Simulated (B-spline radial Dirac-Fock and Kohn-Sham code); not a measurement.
Bk⁴⁷⁺: scattering cross sections and density moments

System: berkelium as Bk⁴⁷⁺, [Kr] 4d10 4f4.

Calculated with a B-spline atomic structure program, using relativistic Hartree-Fock (Dirac-Fock) wave functions, averaged over the configuration.

- Sum of ⟨r⟩: 9.300 bohr
- Sum of ⟨r²⟩: 2.579 bohr²
- Sum of ⟨1/r⟩: 789.23 per bohr
- Langevin diamagnetic susceptibility: -2.04 × 10⁻⁶ cm³/mol
- Lamb shielding (α²/3)Σ⟨1/r⟩: 14010 ppm

Coherent scattering is the Thomson cross section weighted by f₀², without anomalous dispersion; incoherent scattering is Klein-Nishina weighted by S. The Lamb formula is the non-relativistic shielding expression. Electron correlation is left out. A dash stands where the photon energy is too low for the impulse approximation behind that column.

```csv
hν (keV),coherent (b),incoherent (b),incoherent per electron (b)
2,1647,–,–
5,1566,–,–
20,823.2,6.576,0.132
50,277.8,13.93,0.279
100,96.81,17.26,0.345
200,30.19,17.20,0.344
500,5.782,13.65,0.273
1000,1.551,10.31,0.206
```

Incoherent scattering overtakes coherent scattering between 200 and 500 keV.
